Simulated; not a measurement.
Reactions of CH8BFSi2 (`B[SiH2][SiH](C)F`).

Calculated with an electronic-structure code (gas phase, PBE0-D4/def2-TZVP geometries, no zero-point term in ΔE). CCSD(T)/CBS is the MP2 limit (def2-TZVPP, def2-QZVPP) plus CCSD(T) − MP2 in def2-TZVPP, frozen cores. This one scheme is used for every species. Functionals use def2-TZVPP. B3LYP here is the variant with VWN-RPA as its local correlation; programs differ in this. For Ga outer-core shells are correlated without core-valence functions, which leaves a few kJ/mol of doubt a bond. Scalar relativity is left out up to krypton. Each species was taken in one conformer, which may not be the lowest. Close contacts that the SMILES don't draw, and that count in the energies: F···B 1.87 Å in `B[SiH2]C(B)F`.

```json
{"reaction": "`B[SiH2][SiH](C)F` + `CC(=O)O` → `BOC(C)=O` + `C[SiH](F)[SiH3]`", "MP2/CBS(def2) (kJ/mol)": "-125", "B3LYP-D4 (kJ/mol)": "-123", "B2PLYP (kJ/mol)": "-127", "PBE-D4 (kJ/mol)": "-106"}
{"reaction": "`B[SiH2][SiH](C)F` + `C[SiH2]N` → `B[SiH2][SiH](C)N` + `C[SiH2]F`", "MP2/CBS(def2) (kJ/mol)": "-5", "B3LYP-D4 (kJ/mol)": "-4", "B2PLYP (kJ/mol)": "-2", "PBE-D4 (kJ/mol)": "-6"}
{"reaction": "`B[SiH2][SiH](C)F` + `[OH][GaH2]` → `B[O][GaH2]` + `C[SiH](F)[SiH3]`", "MP2/CBS(def2) (kJ/mol)": "-149", "B3LYP-D4 (kJ/mol)": "-153", "B2PLYP (kJ/mol)": "-156", "PBE-D4 (kJ/mol)": "-136"}
{"reaction": "`B[SiH2][SiH](C)F` + `B[SiH2]CF` → `C[SiH](F)[SiH3]` + `B[SiH2]C(B)F`", "MP2/CBS(def2) (kJ/mol)": "-43", "B3LYP-D4 (kJ/mol)": "-36", "B2PLYP (kJ/mol)": "-36", "PBE-D4 (kJ/mol)": "-49"}
{"reaction": "`B[SiH2][SiH](C)F` + H₂ → `C[SiH](F)[SiH3]` + BH₃", "MP2/CBS(def2) (kJ/mol)": "-27", "B3LYP-D4 (kJ/mol)": "-26", "B2PLYP (kJ/mol)": "-33", "PBE-D4 (kJ/mol)": "-9"}
{"reaction": "`B[SiH2][SiH](C)F` + `O[SiH2]F` → `B[SiH2]O[SiH2]F` + `C[SiH2]F`", "MP2/CBS(def2) (kJ/mol)": "-105", "B3LYP-D4 (kJ/mol)": "-98", "B2PLYP (kJ/mol)": "-103", "PBE-D4 (kJ/mol)": "-67"}
{"reaction": "`B[SiH2][SiH](C)F` + `NCS` → `BNCS` + `C[SiH](F)[SiH3]`", "MP2/CBS(def2) (kJ/mol)": "-177", "B3LYP-D4 (kJ/mol)": "-176", "B2PLYP (kJ/mol)": "-179", "PBE-D4 (kJ/mol)": "-167"}
{"reaction": "`B[SiH2][SiH](C)F` + `SCCS` → `B[SiH2]CS` + `C[SiH](F)CS`", "MP2/CBS(def2) (kJ/mol)": "-31", "B3LYP-D4 (kJ/mol)": "-22", "B2PLYP (kJ/mol)": "-26", "PBE-D4 (kJ/mol)": "-9"}
{"reaction": "`B[SiH2][SiH](C)F` + `N[SiH]([SiH3])Cl` → `B[SiH]([SiH3])Cl` + `C[SiH](F)[SiH2]N`", "MP2/CBS(def2) (kJ/mol)": "28", "B3LYP-D4 (kJ/mol)": "28", "B2PLYP (kJ/mol)": "28", "PBE-D4 (kJ/mol)": "31"}
{"reaction": "`B[SiH2][SiH](C)F` + `OBF` → `B[SiH2]OBF` + `C[SiH2]F`", "MP2/CBS(def2) (kJ/mol)": "-87", "B3LYP-D4 (kJ/mol)": "-78", "B2PLYP (kJ/mol)": "-86", "PBE-D4 (kJ/mol)": "-50"}
```

Q: Give the CCSD(T)/CBS values in the same order. (Estimate.)

A: the program gave: -122, -4, -146, -35, -26, -99, -171, -26, 28, -81 kJ/mol.

Largest T1 diagnostic: 0.016, for `B[O][GaH2]`.

Wall times of runs on species here (2 to 15 atoms): PBE-D4/def2-TZVPP single point (25 runs), 0.1 to 5 s each on 2 to 4 threads; PBE0-D4/def2-TZVPP single point (25 runs), 0.05 to 6 s each on 2 to 4 threads; CCSD(T)/def2-QZVPP single point (5 runs), 0.15 to 80 s each on 2 threads, plus one NVIDIA H100 GPU for 2 of the runs; MP2/def2-QZVPP single point (20 runs), 7.5 to 39 s each on 2 to 4 threads; CCSD(T)/def2-TZVPP single point (25 runs), 0.1 s to 10 min each on 2 to 4 threads, plus one NVIDIA H100 GPU for 2 of the runs; PBE0-D4/def2-TZVP vibrational analysis (20 runs), 0.15 s to 3.8 min each on 2 to 4 threads. They ran on various AMD EPYC, Arm Neoverse and Intel Xeon processors (where recorded). Some hosts and some GPUs were shared, and the program was a development build.
